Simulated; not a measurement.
Starting geometry of a relaxation: CH2F, start shape: trigonal planar.

```xyz
4

C      0.0337     0.0583     0.0000
H      1.1422     0.0583     0.0000
H     -0.5206     1.0183     0.0000
F     -0.6553    -1.1350     0.0000
```
Charge 0, spin multiplicity 2.

Problem. What does the optimisation end at, by frozen-core CCSD(T)/def2-TZVP, unrestricted?

Solution. After 12 energy evaluations the energy has fallen by 3.01 kcal/mol and the intended bonds are there, in a shape that is pyramidal, angles summing to 353°. The end point (Cs): minimum.

Final distances C1–H2 1.082 Å, C1–H3 1.082 Å, C1–F4 1.341 Å; angles at C1 115, 115, 124°.

At the end point <S²> of the reference = 0.76. The run left the plane of its flat start without a push: numerical noise or an electronic solution of lower symmetry broke it. Bonds are judged by distance (1.2 times the sum of covalent radii, 1.32 for bridging hydrogen, 1.5 where pieces are held stiffly; atoms across a flat four-ring of two O, N, S or halogen bridges, and doubly bridged s-block atoms, are not joined).
